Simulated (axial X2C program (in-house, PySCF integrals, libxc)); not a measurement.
# CnH: a run with one poor setting

Calculated with an in-house all-electron X2C program for linear molecules (integrals from PySCF). Spin-free means the one-electron spin-free X2C Hamiltonian. Basis: Cn dyall-v2z [12s14p11d8f], H dyall-v2z [5s1p] (cores contracted in-house); Gaussian nuclei, density fitting, unrestricted open shells. Masses: Cn 285 u (mass number), H 1.008 u.

One setting of this run was spoiled on purpose, so its numbers are not properties of CnH. Level: MP2, without spin–orbit coupling; state M_S = 1/2, Λ = 0 (beyond evenly filled blocks: σα).

| R (Å) | E − E(lowest point) (eV) |
| --- | --- |
| 1.454 | 0.9116 |
| 1.521 | 0.5602 |
| 1.571 | 0.3817 |
| 1.621 | 0.2570 |
| 1.671 | 0.1728 |
| 1.730 | 0.1107 |
| 1.788 | 0.0743 |
| 1.863 | 0.0483 |
| 1.955 | 0.0287 |
| 2.089 | 0.0000 |

13 electrons were correlated into 15 virtual spinors.

Which setting was spoiled?
A. integration grid too coarse
B. virtual space cut too low
C. too few iterations allowed
D. an excited determinant was followed
E. density fitting set too sparse

B. Virtual space cut too low: only virtuals below 0.5 hartree against the usual 25.

Timing: of two timed runs behind this (inputs of 2 atoms), the shorter took 3.5 s of wall time and the longer 24 s, on one thread of Intel Xeon at 2.3 GHz. The hosts were shared, so the times are rough.
